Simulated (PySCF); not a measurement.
Field gradients from PBE0/pcSseg-1 densities (PySCF, non-relativistic) at GFN2-xTB geometries, isolated species, one conformer each; χzz is the principal value of largest magnitude, with Q(14N) = 0.02044 b, Q(35Cl) = −0.0817 b, Q(17O) = −0.0256 b. GFN2-xTB bond lengths can be off by several hundredths of an ångström, more for odd bonds, and the gradients follow them. With a basis this small, the couplings can be 20 % off.

Task: These 14N couplings (χzz in MHz, η) are listed in rising order: (-5.615, 0.44); (-5.040, 0.33); (-4.574, 0.29); (-3.920, 0.56); (-3.693, 0.42). Assign them to: the nitrogen bridging silicon atoms of `CCCN([SiH3])[SiH3]`; the silicon-bound nitrogen of `CCCC(F)(F)[SiH2][SiH2]N`; the nitrogen bridging silicon atoms of `CC(C)[Si@H](F)N[SiH2]CF`; the imine nitrogen of `C=NC/C(C)=C1\C[SiH2]1`; the silicon-bound nitrogen of `CC(C)N[SiH2][SiH3]`.

Result: -5.615 MHz, η 0.44: the imine nitrogen of `C=NC/C(C)=C1\C[SiH2]1`; -5.040 MHz, η 0.33: the silicon-bound nitrogen of `CC(C)N[SiH2][SiH3]`; -4.574 MHz, η 0.29: the silicon-bound nitrogen of `CCCC(F)(F)[SiH2][SiH2]N`; -3.920 MHz, η 0.56: the nitrogen bridging silicon atoms of `CCCN([SiH3])[SiH3]`; -3.693 MHz, η 0.42: the nitrogen bridging silicon atoms of `CC(C)[Si@H](F)N[SiH2]CF`.

Task: Rank these 35Cl sites by the size of the quadrupole coupling, smallest first.
A. Cl9 (silicon-bound chlorine) in `[Cl:1][CH2:2][C@@H:3]1[CH:4]=[CH:5][CH2:6][CH2:7][Si@@H:8]1[Cl:9]`
B. The silicon-bound chlorine of `C=C1[SiH2]O[SiH2][Si@]1(C)Cl`
C. The alkyl chlorine of `C=C1[SiH2][SiH2]O[SiH2][C@H]1Cl`

Result: A (38.83 MHz), B (40.94 MHz), C (73.30 MHz).

Task: These 17O couplings (χzz in MHz, η) are listed in rising order: (-6.324, 0.32); (-6.006, 0.29); (-5.678, 0.23). Assign them to: the siloxane oxygen of `C=C1[SiH2]O[SiH2][Si@]1(C)Cl`; the siloxane oxygen of `C=C1[SiH2]O[Si@](C)(Cl)[SiH2]1`; the siloxane oxygen of `C=C1[SiH2][SiH2]O[SiH2][C@H]1Cl`.

Result: -6.324 MHz, η 0.32: the siloxane oxygen of `C=C1[SiH2][SiH2]O[SiH2][C@H]1Cl`; -6.006 MHz, η 0.29: the siloxane oxygen of `C=C1[SiH2]O[SiH2][Si@]1(C)Cl`; -5.678 MHz, η 0.23: the siloxane oxygen of `C=C1[SiH2]O[Si@](C)(Cl)[SiH2]1`.

All sites together:

| nucleus | site | Vzz (au) | η | χzz (MHz) |
| --- | --- | --- | --- | --- |
| 14N | the nitrogen bridging silicon atoms of CCCN([SiH3])[SiH3] | -0.816 | 0.56 | -3.920 |
| 14N | the silicon-bound nitrogen of CCCC(F)(F)[SiH2][SiH2]N | -0.952 | 0.29 | -4.574 |
| 14N | the nitrogen bridging silicon atoms of CC(C)[Si@H](F)N[SiH2]CF | -0.769 | 0.42 | -3.693 |
| 14N | the imine nitrogen of C=NC/C(C)=C1\C[SiH2]1 | -1.169 | 0.44 | -5.615 |
| 14N | the silicon-bound nitrogen of CC(C)N[SiH2][SiH3] | -1.049 | 0.33 | -5.040 |
| 35Cl | the alkyl chlorine of C=C1[SiH2][SiH2]O[SiH2][C@H]1Cl | 3.819 | 0.07 | -73.30 |
| 35Cl | the silicon-bound chlorine of C=C1[SiH2]O[SiH2][Si@]1(C)Cl | 2.133 | 0.03 | -40.94 |
| 35Cl | Cl9 (silicon-bound chlorine) in [Cl:1][CH2:2][C@@H:3]1[CH:4]=[CH:5][CH2:6][CH2:7][Si@@H:8]1[Cl:9] | 2.023 | 0.03 | -38.83 |
| 17O | the siloxane oxygen of C=C1[SiH2]O[SiH2][Si@]1(C)Cl | 0.999 | 0.29 | -6.006 |
| 17O | the siloxane oxygen of C=C1[SiH2]O[Si@](C)(Cl)[SiH2]1 | 0.944 | 0.23 | -5.678 |
| 17O | the siloxane oxygen of C=C1[SiH2][SiH2]O[SiH2][C@H]1Cl | 1.051 | 0.32 | -6.324 |

Cost: 9 timed runs behind this (PBE0/pcSseg-1 NMR shielding; inputs of 17 to 22 atoms) took 38 s to 2.3 min of wall time each (median 64 s), on one thread of various Arm Neoverse and Intel Xeon processors (where recorded). Some hosts were shared, so the times are rough.
